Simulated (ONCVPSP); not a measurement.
Pt (Z = 78): ONCV pseudisation with PBE, fully relativistic reference atom.

ONCVPSP 4.0.1 was run on this input:

```
# ATOM AND REFERENCE CONFIGURATION
# atsym  z   nc   nv     iexc    psfile
  Pt 78.00   10    5        4      upf
#
#   n    l    f
    1    0    2.00
    2    0    2.00
    2    1    6.00
    3    0    2.00
    3    1    6.00
    3    2   10.00
    4    0    2.00
    4    1    6.00
    4    2   10.00
    4    3   14.00
    5    0    2.00
    5    1    6.00
    5    2    9.00
    6    0    0.50
    6    1    0.50
#
# PSEUDOPOTENTIAL AND OPTIMIZATION
# lmax
    3
#
#   l,   rc,      ep,       ncon, nbas, qcut
    0    1.65    0.00    5    9    6.70
    1    1.45    0.00    4    8   10.60
    2    2.10    0.00    3    7    6.80
    3    1.45    0.03    3    8    7.50
#
# LOCAL POTENTIAL
# lloc, lpopt,  rc(5),   dvloc0
    3    5    1.45    0.00
#
# VANDERBILT-KLEINMAN-BYLANDER PROJECTORs
# l, nproj, debl
    0    2    3.50
    1    2    1.70
    2    2    2.50
    3    0    1.40
#
# MODEL CORE CHARGE
# icmod, fcfact, rcfact
    0    0.00    0.00
#
# LOG DERIVATIVE ANALYSIS
# epsh1, epsh2, depsh
   -5.00    5.00    0.04
#
# OUTPUT GRID
# rlmax, drl
    6.00    0.01
#
# TEST CONFIGURATIONS
# ncnf
    4
# nvcnf
#   n    l    f
    5
    5    0    2.00
    5    1    6.00
    5    2    9.00
    6    0    1.00
    6    1    0.00
#
    5
    5    0    2.00
    5    1    6.00
    5    2    9.00
    6    0    0.00
    6    1    0.00
#
    5
    5    0    2.00
    5    1    6.00
    5    2    8.00
    6    0    0.00
    6    1    0.00
#
    5
    5    0    2.00
    5    1    6.00
    5    2    9.00
    6    0    0.00
    6    1    1.00
#
```

Command:

```bash
oncvpspr.x < Pt.dat > Pt.out
```

The program printed (shortened: citation, most of the input echo, consistency checks and plot data are left out):

```
ONCVPSP  (Optimized Norm-Conservinng Vanderbilt PSeudopotential)
relativistic version 4.0.1

#   n    l    f        energy (Ha)
    1    0    2.00    -2.8780494D+03
    2    0    2.00    -5.0522247D+02
    2    1    6.00    -4.2060342D+02    -4.8415169D+02
    3    0    2.00    -1.1869032D+02
    3    1    6.00    -9.5279810D+01    -1.0924949D+02
    3    2   10.00    -7.6582441D+01    -7.9592727D+01
    4    0    2.00    -2.5534384D+01
    4    1    6.00    -1.8204658D+01    -2.1531412D+01
    4    2   10.00    -1.1039027D+01    -1.1657554D+01
    4    3   14.00    -2.5507350D+00    -2.6776468D+00
    5    0    2.00    -3.7721416D+00
    5    1    6.00    -1.9497540D+00    -2.4978013D+00
    5    2    9.00    -2.4533930D-01    -2.9463474D-01
    6    0    0.50    -2.3735221D-01
    6    1    0.50    -4.6765359D-02    -6.6406670D-02

Reference configufation results
  iterations    33
  all-electron total energy (Ha)   -1.84466687D+04

Begin loop to  construct optimized pseudo wave functions
and semi-local pseudopoentials for all angular momenta

Calculating optimized projector #   1

 for l=   0

    Fraction of norm inside rc  0.973284
    Optimizing pswf for qcut=   6.71 a_B^-1,  ecut=  22.53 Ha
    Residual kinetic energy error=  3.37D-04 Ha

    Energy error per electron        Cutoff
         Ha          eV             Ha
         0.01000     0.27211       15.47
         0.00100     0.02721       20.15
         0.00010     0.00272       53.94
         0.00001     0.00027       85.46

Calculating optimized projector #   2

 for l=   0

    Fraction of norm inside rc  0.084063
    Optimizing pswf for qcut=   6.71 a_B^-1,  ecut=  22.53 Ha
    Residual kinetic energy error=  2.18D-04 Ha

    Energy error per electron        Cutoff
         Ha          eV             Ha
         0.01000     0.27211       12.52
         0.00100     0.02721       19.13
         0.00010     0.00272       29.86
         0.00001     0.00027       88.01

Calculating optimized projector #   1

 for l=   1

    Fraction of norm inside rc  0.812735
    Optimizing pswf for qcut=  10.60 a_B^-1,  ecut=  56.15 Ha
    Residual kinetic energy error=  9.86D-08 Ha

    Energy error per electron        Cutoff
         Ha          eV             Ha
         0.01000     0.27211       27.40
         0.00100     0.02721       36.01
         0.00010     0.00272       42.54
         0.00001     0.00027       47.54

Calculating optimized projector #   2

 for l=   1

    Fraction of norm inside rc  0.014924
    Optimizing pswf for qcut=  10.60 a_B^-1,  ecut=  56.15 Ha
    Residual kinetic energy error=  9.42D-09 Ha

    Energy error per electron        Cutoff
         Ha          eV             Ha
         0.01000     0.27211        6.92
         0.00100     0.02721       24.80
         0.00010     0.00272       34.66
         0.00001     0.00027       42.10

Calculating optimized projector #   1

 for l=   1

    Fraction of norm inside rc  0.882048
    Optimizing pswf for qcut=  10.60 a_B^-1,  ecut=  56.15 Ha
    Residual kinetic energy error=  1.19D-07 Ha

    Energy error per electron        Cutoff
         Ha          eV             Ha
         0.01000     0.27211       25.99
         0.00100     0.02721       35.65
         0.00010     0.00272       42.52
         0.00001     0.00027       47.65

Calculating optimized projector #   2

 for l=   1

    Fraction of norm inside rc  0.019183
    Optimizing pswf for qcut=  10.60 a_B^-1,  ecut=  56.15 Ha
    Residual kinetic energy error=  3.16D-08 Ha

    Energy error per electron        Cutoff
         Ha          eV             Ha
         0.01000     0.27211        8.85
         0.00100     0.02721       25.53
         0.00010     0.00272       36.29
         0.00001     0.00027       43.82

   Wellstate for l =  2  n =  7 kap= -3
     eigenvalue =   2.2547
     asymptotic potential =   2.7547
     half-point radius =  3.7588

Calculating optimized projector #   1

 for l=   2

    Fraction of norm inside rc  0.752709
    Optimizing pswf for qcut=   6.80 a_B^-1,  ecut=  23.11 Ha
    Residual kinetic energy error=  1.17D-06 Ha

    Energy error per electron        Cutoff
         Ha          eV             Ha
         0.01000     0.27211       12.96
         0.00100     0.02721       16.31
         0.00010     0.00272       18.96
         0.00001     0.00027       21.23

Calculating optimized projector #   2

 for l=   2

    Fraction of norm inside rc  0.166381
    Optimizing pswf for qcut=   6.80 a_B^-1,  ecut=  23.11 Ha
    Residual kinetic energy error=  5.77D-06 Ha

    Energy error per electron        Cutoff
         Ha          eV             Ha
         0.01000     0.27211       13.99
         0.00100     0.02721       17.53
         0.00010     0.00272       20.18
         0.00001     0.00027       23.00

   Wellstate for l =  2  n =  7 kap=  2
     eigenvalue =   2.2054

Calculating optimized projector #   1

 for l=   2

    Fraction of norm inside rc  0.789050
    Optimizing pswf for qcut=   6.80 a_B^-1,  ecut=  23.11 Ha
    Residual kinetic energy error=  1.72D-06 Ha

    Energy error per electron        Cutoff
         Ha          eV             Ha
         0.01000     0.27211       13.39
         0.00100     0.02721       16.71
         0.00010     0.00272       19.27
         0.00001     0.00027       21.69

Calculating optimized projector #   2

 for l=   2

    Fraction of norm inside rc  0.173794
    Optimizing pswf for qcut=   6.80 a_B^-1,  ecut=  23.11 Ha
    Residual kinetic energy error=  8.92D-06 Ha

    Energy error per electron        Cutoff
         Ha          eV             Ha
         0.01000     0.27211       14.42
         0.00100     0.02721       17.97
         0.00010     0.00272       20.59
         0.00001     0.00027       23.57

   Wellstate for l =  3  n =  5 kap= -4
     eigenvalue =   0.0300
     asymptotic potential =   0.5300
     half-point radius = 70.5952

Calculating optimized projector #   1

 for l=   3

    Fraction of norm inside rc  0.000000
    Optimizing pswf for qcut=   7.50 a_B^-1,  ecut=  28.09 Ha
    Residual kinetic energy error=  1.02D-05 Ha

    Energy error per electron        Cutoff
         Ha          eV             Ha
         0.01000     0.27211        0.01
         0.00100     0.02721        0.06
         0.00010     0.00272        0.25
         0.00001     0.00027       31.98

   Wellstate for l =  3  n =  5 kap=  3
     eigenvalue =   0.0300

Calculating optimized projector #   1

 for l=   3

    Fraction of norm inside rc  0.000000
    Optimizing pswf for qcut=   7.50 a_B^-1,  ecut=  28.09 Ha
    Residual kinetic energy error=  1.02D-05 Ha

    Energy error per electron        Cutoff
         Ha          eV             Ha
         0.01000     0.27211        0.01
         0.00100     0.02721        0.06
         0.00010     0.00272        0.25
         0.00001     0.00027       31.97

Construct Vanderbilt / Kleinmman-Bylander projectors

B matrix Hermiticity error, ll=  0  kap= -1
   1   2    5.8784D-04

  Orthonormal projector coefficients  1.3734E+01 -4.8316E+00

B matrix Hermiticity error, ll=  1  kap= -2
   1   2    1.4230D-04

  Orthonormal projector coefficients  7.5620E+00 -2.0741E+00

B matrix Hermiticity error, ll=  1  kap=  1
   1   2    2.3614D-04

  Orthonormal projector coefficients  8.1502E+00 -2.0722E+00

B matrix Hermiticity error, ll=  2  kap= -3
   1   2   -2.7341D-04

  Orthonormal projector coefficients  3.5896E+00 -1.8058E+00

B matrix Hermiticity error, ll=  2  kap=  2
   1   2   -2.9059D-04

  Orthonormal projector coefficients  3.7142E+00 -1.7583E+00

 Orthonormal scalar projector coefficients, l =  1
  7.6346E+00 -2.0653E+00  1.1674E-01 -1.5092E-03

 Orthonormal spin-orbit projector coefficients, l =  1
 -1.6092E+00  1.1796E+00  9.6669E-02 -6.0558E-02

 Orthonormal scalar projector coefficients, l =  2
  3.6344E+00 -1.7857E+00  4.7578E-03 -8.8281E-04

 Orthonormal spin-orbit projector coefficients, l =  2
 -1.3933E-01  8.8756E-02 -4.1742E-02  2.3470E-02

 Orthonormal scalar projector coefficients, l =  3

 Orthonormal spin-orbit projector coefficients, l =  3

Pseudoatom total energy -119.918106

Diagnostic tests using Vanderbilt-Kleinman-Bylander pseudopotentials
  relativistic with J = L +/- 1/2 projectors

   l  kap   rcore       rmatch      e in        delta e    norm test   slope test

   0  -1   1.6537477   1.7039590  -3.7721416  -0.0000014   1.0006963   1.0006733
   0  -1   1.6537477   1.7039590  -0.2373522   0.0000041   1.0000496   1.0000404

   1  -2   1.4585175   1.5028013  -1.9497540   0.0001806   1.0003292   1.0004442
   1   1   1.4585175   1.5028013  -2.4978013   0.0001430   1.0004120   1.0004587
   1  -2   1.4585175   1.5028013  -0.0467654   0.0000016   1.0000756   1.0000614
   1   1   1.4585175   1.5028013  -0.0664067   0.0000099   1.0002058   1.0001228

   2  -3   2.1008182   2.1646036  -0.2453393  -0.0000136   1.0000791   1.0000690
   2   2   2.1008182   2.1646036  -0.2946347  -0.0000125   1.0000880   1.0000611
   2  -3   2.1008182   2.1646036   2.2546607   0.0000276   1.0001757   1.0001757
   2   2   2.1008182   2.1646036   2.2335373   0.0000225   1.0001708   1.0001708

   3  -4   1.4585175   1.5028013   0.0300000  -0.0172875   0.9972024   0.9972024
   3   3   1.4585175   1.5028013   0.0300000   0.0216947   1.0035397   1.0035397

Diagnostic tests using Vanderbilt-Kleinman-Bylander pseudopotentials
  relativistic with scalar and spin-orbit non-local projectors

   l  kap   rcore       rmatch      e in        delta e    norm test   slope test

   0  -1   1.6537477   1.7039590  -3.7721416  -0.0000014   1.0006963   1.0006733
   0  -1   1.6537477   1.7039590  -0.2373522   0.0000041   1.0000496   1.0000404

   1  -2   1.4585175   1.5028013  -1.9497540   0.0001855   1.0003291   1.0004463
   1   1   1.4585175   1.5028013  -2.4978013   0.0001474   1.0004121   1.0004603
   1  -2   1.4585175   1.5028013  -0.0467654   0.0000017   1.0000791   1.0000619
   1   1   1.4585175   1.5028013  -0.0664067   0.0000099   1.0002058   1.0001228

   2  -3   2.1008182   2.1646036  -0.2453393   0.0001632   0.9999900   1.0003762
   2   2   2.1008182   2.1646036  -0.2946347   0.0001744   0.9999874   1.0003067
   2  -3   2.1008182   2.1646036   2.2546607   0.0000703   1.0002147   1.0002147
   2   2   2.1008182   2.1646036   2.2335373   0.0000520   1.0002025   1.0002025

   3  -4   1.4585175   1.5028013   0.0300000  -0.0172875   0.9972024   0.9972024
   3   3   1.4585175   1.5028013   0.0300000   0.0216947   1.0035397   1.0035397

Ghost test for J = L + 1/2

 Testing for bound ghosts
   n   l    E NL Schr. Eq   E Basis Diag.   E Cutoff

   1   0       -3.772143       -3.771992    128.57
       0                       -2.328103    128.57  WARNING - GHOST(-)
   2   0       -0.237348       -0.197572    128.57

   2   1       -1.949573       -1.949722    142.90
   3   1       -0.046764        0.211432    142.90

   3   2       -0.245353       -0.242775     58.62

 Testing for highly-localized positive-energy ghosts
       l    <radius>/rc     E Basis Diag.   E Cutoff

Ghost test for J = L - 1/2

 Testing for bound ghosts
   n   l    E NL Schr. Eq   E Basis Diag.   E Cutoff

   1   0       -3.772143       -3.771992    128.57
       0                       -2.328103    128.57  WARNING - GHOST(-)
   2   0       -0.237348       -0.197572    128.57

   2   1       -2.497658       -2.497805    142.90
   3   1       -0.066397        0.128090    142.90

   3   2       -0.294647       -0.292152     58.62

 Testing for highly-localized positive-energy ghosts
       l    <radius>/rc     E Basis Diag.   E Cutoff

Test configuration 0

   n   l kap    f        eae           eps        diff
   1   0  -1  2.0000-2878.04938450
   2   0  -1  2.0000 -505.22246795
   2   1  -2  4.0000 -420.60341576
   2   1   1  2.0000 -484.15168852
   3   0  -1  2.0000 -118.69031521
   3   1  -2  4.0000  -95.27981006
   3   1   1  2.0000 -109.24948911
   3   2  -3  6.0000  -76.58244113
   3   2   2  4.0000  -79.59272667
   4   0  -1  2.0000  -25.53438401
   4   1  -2  4.0000  -18.20465758
   4   1   1  2.0000  -21.53141175
   4   2  -3  6.0000  -11.03902695
   4   2   2  4.0000  -11.65755427
   4   3  -4  8.0000   -2.55073504
   4   3   3  6.0000   -2.67764685
   5   0  -1  2.0000   -3.77214164   -3.77214303   -1.39E-06
   5   1  -2  4.0000   -1.94975404   -1.94957345    1.81E-04
   5   1   1  2.0000   -2.49780130   -2.49765834    1.43E-04
   5   2  -3  5.4000   -0.24533930   -0.24535292   -1.36E-05
   5   2   2  3.6000   -0.29463474   -0.29464724   -1.25E-05
   6   0  -1  0.5000   -0.23735221   -0.23734811    4.10E-06
   6   1  -2  0.3333   -0.04676536   -0.04676372    1.64E-06
   6   1   1  0.1667   -0.06640667   -0.06639678    9.89E-06

    Total energies and differences
      AE_ref= -1.84466687E+04  AE_tst= -1.84466687E+04  dif=  0.00E+00
      PS_ref= -1.19918106E+02  PS_tst= -1.19918106E+02  dif= -2.56E-13
      PSP excitation error=  2.56E-13

Test configuration 1

   n   l kap    f        eae           eps        diff
   1   0  -1  2.0000-2878.01010475
   2   0  -1  2.0000 -505.18419185
   2   1  -2  4.0000 -420.56515212
   2   1   1  2.0000 -484.11336176
   3   0  -1  2.0000 -118.65180412
   3   1  -2  4.0000  -95.24129548
   3   1   1  2.0000 -109.21098951
   3   2  -3  6.0000  -76.54400808
   3   2   2  4.0000  -79.55430411
   4   0  -1  2.0000  -25.49571485
   4   1  -2  4.0000  -18.16600134
   4   1   1  2.0000  -21.49275051
   4   2  -3  6.0000  -11.00040751
   4   2   2  4.0000  -11.61893145
   4   3  -4  8.0000   -2.51208455
   4   3   3  6.0000   -2.63899972
   5   0  -1  2.0000   -3.73295102   -3.73254864    4.02E-04
   5   1  -2  4.0000   -1.90995697   -1.90962475    3.32E-04
   5   1   1  2.0000   -2.45831273   -2.45786013    4.53E-04
   5   2  -3  5.4000   -0.20757755   -0.20759716   -1.96E-05
   5   2   2  3.6000   -0.25637747   -0.25637077    6.70E-06
   6   0  -1  1.0000   -0.20857177   -0.20856704    4.73E-06
   6   1  -2  0.0000   -0.02696523   -0.02696523    0.00E+00
   6   1   1  0.0000   -0.04459579   -0.04459579    0.00E+00

    Total energies and differences
      AE_ref= -1.84466687E+04  AE_tst= -1.84467584E+04  dif= -8.97E-02
      PS_ref= -1.19918106E+02  PS_tst= -1.20007785E+02  dif= -8.97E-02
      PSP excitation error=  4.64E-07

Test configuration 2

   n   l kap    f        eae           eps        diff
   1   0  -1  2.0000-2878.31294203
   2   0  -1  2.0000 -505.48371486
   2   1  -2  4.0000 -420.86468537
   2   1   1  2.0000 -484.41313416
   3   0  -1  2.0000 -118.95188399
   3   1  -2  4.0000  -95.54139128
   3   1   1  2.0000 -109.51104886
   3   2  -3  6.0000  -76.84384517
   3   2   2  4.0000  -79.85411316
   4   0  -1  2.0000  -25.79622712
   4   1  -2  4.0000  -18.46648353
   4   1   1  2.0000  -21.79324388
   4   2  -3  6.0000  -11.30077921
   4   2   2  4.0000  -11.91931268
   4   3  -4  8.0000   -2.81254350
   4   3   3  6.0000   -2.93944802
   5   0  -1  2.0000   -4.03504584   -4.03570363   -6.58E-04
   5   1  -2  4.0000   -2.21429949   -2.21429222    7.27E-06
   5   1   1  2.0000   -2.76147868   -2.76173002   -2.51E-04
   5   2  -3  5.4000   -0.50642616   -0.50644062   -1.45E-05
   5   2   2  3.6000   -0.55680509   -0.55686876   -6.37E-05
   6   0  -1  0.0000   -0.47366601   -0.47366601    0.00E+00
   6   1  -2  0.0000   -0.23590404   -0.23590404    0.00E+00
   6   1   1  0.0000   -0.27074288   -0.27074288    0.00E+00

    Total energies and differences
      AE_ref= -1.84466687E+04  AE_tst= -1.84464199E+04  dif=  2.49E-01
      PS_ref= -1.19918106E+02  PS_tst= -1.19669316E+02  dif=  2.49E-01
      PSP excitation error=  1.33E-05

Test configuration 3

psatom_r: WARNING lschvkbb convergence error n,l,kap,iter=   3   1  -2

ea(ii),et,emin,emax -5.095119E-02 -5.604631E-02 -5.604631E-02 -5.604631E-02
run_config_r: WARNING for fully non-local PS atom,
 WARNING no output for configuration 4

Test configuration 4

   n   l kap    f        eae           eps        diff
   1   0  -1  2.0000-2878.08405140
   2   0  -1  2.0000 -505.25616222
   2   1  -2  4.0000 -420.63709307
   2   1   1  2.0000 -484.18542462
   3   0  -1  2.0000 -118.72424432
   3   1  -2  4.0000  -95.31374173
   3   1   1  2.0000 -109.28340620
   3   2  -3  6.0000  -76.61629505
   3   2   2  4.0000  -79.62657025
   4   0  -1  2.0000  -25.56846692
   4   1  -2  4.0000  -18.23872589
   4   1   1  2.0000  -21.56548624
   4   2  -3  6.0000  -11.07305798
   4   2   2  4.0000  -11.69158906
   4   3  -4  8.0000   -2.58479237
   4   3   3  6.0000   -2.71170142
   5   0  -1  2.0000   -3.80668409   -3.80709099   -4.07E-04
   5   1  -2  4.0000   -1.98478370   -1.98476910    1.46E-05
   5   1   1  2.0000   -2.53259146   -2.53278077   -1.89E-04
   5   2  -3  5.4000   -0.27812616   -0.27813111   -4.95E-06
   5   2   2  3.6000   -0.32790089   -0.32792951   -2.86E-05
   6   0  -1  0.0000   -0.26148813   -0.26148813    0.00E+00
   6   1  -2  0.6667   -0.06164484   -0.06164362    1.21E-06
   6   1   1  0.3333   -0.08392153   -0.08391336    8.17E-06

    Total energies and differences
      AE_ref= -1.84466687E+04  AE_tst= -1.84465745E+04  dif=  9.42E-02
      PS_ref= -1.19918106E+02  PS_tst= -1.19823923E+02  dif=  9.42E-02
      PSP excitation error=  6.02E-07
```

Note: ghosts flagged at negative energy: s at -63.4 eV; no localised positive-energy state flagged. A true bound ghost makes a file unfit for plane-wave use.

The run took about 9.5 s on one core of a shared server CPU.
